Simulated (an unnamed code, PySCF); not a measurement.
Reaction (SMILES): CC1=[C]C1 → CC1=[C-]C1 (an electron is taken up)
Geometries: B3LYP-D3(BJ)/def2-TZVP minima from the unnamed code. Markedly spin-contaminated UHF reference, which strains HF and MP2: CC1=[C]C1.

Quantity: adiabatic electron affinity (electronic energy difference), positive where the reaction releases energy, in eV. Valence correlation only, unless marked. UHF or UKS for open shells. Spin-orbit coupling is left out. No relativistic terms. Anions need diffuse functions: aug- sets have them; def2-D sets add few; the other sets have none. Basis-set limits of correlation are two-point, X^-3; Hartree-Fock from the larger set. The bracket is a focal-point correction in the basis named.

```csv
level,program,adiabatic electron affinity (eV)
PBE/def2-TZVPD,unnamed code,1.36
PBE-D3(BJ)/def2-TZVPD,unnamed code + dftd3,1.36
PBE-D4/def2-TZVPD,unnamed code + dftd4,1.39
BLYP-D4/def2-TZVPD,unnamed code + dftd4,1.36
revPBE-D3(BJ)/def2-TZVPD,unnamed code + dftd3,1.31
r2SCAN-D3(BJ)/def2-TZVPD,unnamed code + dftd3,1.26
BHLYP-D3(BJ)/def2-TZVPD,unnamed code + dftd3,[?]
TPSSh-D3(BJ)/def2-TZVPD,PySCF + dftd3,1.25
wB97X-V/def2-TZVPD,unnamed code,[?]
SCS-MP2/cc-pVDZ,unnamed code,0.99
CCSD/6-31G,unnamed code,0.14
CCSD/cc-pVDZ,unnamed code,[?]
"RI-MP2/CBS(aug-cc-pVTZ,aug-cc-pVQZ)+[CCSD(T)-MP2]/aug-cc-pVTZ",unnamed code,[?]
```

Fill in the missing entries.


- BHLYP-D3(BJ)/def2-TZVPD, adiabatic electron affinity (eV): 1.21
- wB97X-V/def2-TZVPD, adiabatic electron affinity (eV): 1.40
- CCSD/cc-pVDZ, adiabatic electron affinity (eV): 0.79
- RI-MP2/CBS(aug-cc-pVTZ,aug-cc-pVQZ)+[CCSD(T)-MP2]/aug-cc-pVTZ, adiabatic electron affinity (eV): 1.51
